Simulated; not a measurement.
Ag4+, 43 electrons, occupied as [Ar] 3d9 4s2 4p6 4d8 (not the ground configuration). Method: non-relativistic Kohn-Sham, PBE, spin-polarised, spherical densities, point nucleus; open shells are filled with parallel spins first (spin-orbit coupling, left out, can overturn this in heavy ions); relativity is left out, which matters for an element this heavy; computed with a radial shooting solver on a logarithmic mesh with Libxc functionals.

Normalised radial functions P(r) = r R(r), r in bohr:

r           4s up  4s down    4d up
0.003946   0.1297   0.1296   0.0001
0.004485   0.1435   0.1434   0.0001
0.005097   0.1582   0.1580   0.0001
0.005839   0.1745   0.1743   0.0002
0.006637   0.1904   0.1902   0.0003
0.007543   0.2064   0.2062   0.0004
0.008573   0.2222   0.2219   0.0006
0.009822   0.2380   0.2377   0.0009
0.01116    0.2511   0.2509   0.0013
0.01269    0.2618   0.2615   0.0018
0.01442    0.2687   0.2684   0.0026
0.01652    0.2706   0.2703   0.0038
0.01878    0.2657   0.2654   0.0054
0.02134    0.2526   0.2523   0.0077
0.02426    0.2298   0.2296   0.0108
0.02779    0.1932   0.1930   0.0154
0.03158    0.1460   0.1459   0.0214
0.0359     0.0859   0.0858   0.0294
0.04113    0.0084   0.0084   0.0410
0.04674   -0.0752  -0.0752   0.0555
0.05312   -0.1656  -0.1654   0.0743
0.06038   -0.2569  -0.2566   0.0983
0.06917   -0.3460  -0.3456   0.1305
0.07862   -0.4119  -0.4115   0.1678
0.08936   -0.4490  -0.4485   0.2121
0.1016    -0.4463  -0.4458   0.2631
0.1164    -0.3897  -0.3892   0.3230
0.1322    -0.2814  -0.2810   0.3820
0.1503    -0.1226  -0.1223   0.4391
0.1722     0.0874   0.0875   0.4912
0.1957     0.3002   0.3000   0.5241
0.2224     0.4955   0.4952   0.5328
0.2528     0.6373   0.6369   0.5087
0.2896     0.6908   0.6906   0.4390
0.3292     0.6241   0.6243   0.3278
0.3741     0.4373   0.4379   0.1731
0.4252     0.1463   0.1473  -0.0187
0.4872    -0.2341  -0.2327  -0.2486
0.5537    -0.6021  -0.6006  -0.4709
0.6293    -0.9204  -0.9188  -0.6778
0.7153    -1.1397  -1.1383  -0.8485
0.8195    -1.2317  -1.2306  -0.9701
0.9314    -1.1850  -1.1845  -1.0175
1.059     -1.0361  -1.0362  -0.9995
1.213     -0.8135  -0.8143  -0.9183
1.378     -0.5906  -0.5920  -0.7991
1.567     -0.3908  -0.3927  -0.6562
1.78      -0.2345  -0.2365  -0.5073
2.04      -0.1213  -0.1230  -0.3597
2.318     -0.0579  -0.0591  -0.2420
2.635     -0.0242  -0.0249  -0.1503
2.995     -0.0088  -0.0091  -0.0850
3.431     -0.0025  -0.0026  -0.0412
3.9       -0.0006  -0.0007  -0.0184

4s up: eigenvalue -149.18 eV, 3 radial nodes at r = 0.0417, 0.163, 0.449 bohr, <r> = 0.913 bohr, 90 % of the charge inside 1.32 bohr. 4s down: eigenvalue -147.07 eV, 3 radial nodes at r = 0.0417, 0.163, 0.449 bohr, <r> = 0.914 bohr, 90 % of the charge inside 1.32 bohr. 4d up: eigenvalue -64.094 eV, 1 radial node at r = 0.420 bohr, <r> = 1.15 bohr, 90 % of the charge inside 1.75 bohr.

The run behind this needed 0.2 s on one thread (processor not recorded).
